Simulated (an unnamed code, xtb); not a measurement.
Final energies of Si(Vi)(OMe)3 (drawn as C=C[Si](OC)(OC)OC), multiplicity 1 in kcal/mol relative to the start "reference geometry (rough xTB geometry)", each level at its own relaxed geometry (xtb for GFN2-xTB, else the unnamed code in def2-SVP; the unnamed code runs restricted). A star marks a level that ends at another structure (bonds, symmetry or shape) than PBE0. A few starts can't show that the lowest structure is among them.

PBE started from a stationary point reached with GFN2-xTB; PBE0 started from a stationary point reached with GFN2-xTB, and so inherits that basin.

The structure taken as zero, at PBE0/def2-SVP:

```xyz
21

C      1.1544    -0.9052    -2.5178
C      0.3354    -1.2110    -1.5042
Si     0.1518    -0.1513     0.0039
O     -1.4404     0.2434     0.2568
C     -2.3122     0.8010    -0.6858
O      1.1225     1.1590    -0.2386
C      1.5154     2.0808     0.7427
O      0.6279    -0.8625     1.4133
C     -0.1273    -1.6744     2.2678
H      1.7633     0.0049    -2.4963
H      1.2535    -1.5449    -3.4025
H     -0.2550    -2.1349    -1.5727
H     -3.3455     0.7081    -0.3169
H     -2.1038     1.8732    -0.8493
H     -2.2521     0.2932    -1.6658
H      1.8180     1.5770     1.6763
H      0.7031     2.7901     0.9811
H      2.3727     2.6586     0.3643
H     -1.1833    -1.3583     2.3083
H      0.2938    -1.6142     3.2838
H     -0.0923    -2.7325     1.9517
```
Charge 0, spin multiplicity 1.

```
start                                                                                                   ends at PBE0 as  GFN2-xTB  PBE  PBE0
----------------------------------------------------------  -----------------------------------------------------------  --------  ---  ----
torsions set: C1-C2-Si3-O4 = 60 deg, C2-Si3-O4-C5 = 60 deg  same bonds (C1); against the zero: nearly the same geometry       1.4  0.0   0.0
reference geometry (rough xTB geometry)                                                                 same bonds (C1)       0.0  0.0   0.0
flat 2D drawing taken as the geometry                       same bonds (C1); against the zero: nearly the same geometry     -1.5*  0.0   0.0
```

* flat 2D drawing taken as the geometry, GFN2-xTB: same bonds (C1); against PBE0: C–Si 1.90 against 1.85 Å; C–O–Si–C torsions 63/71° against 52/87/166°.

torsions set: C1-C2-Si3-O4 = 60 deg, C2-Si3-O4-C5 = 60 deg at PBE0: On the way the run lingered on a plateau 2.01 kcal/mol above its end. From this start GFN2-xTB, though unstarred, stops at another stationary point than from the reference start, 1.4 kcal/mol higher; PBE0 takes both to nearly the same geometry.
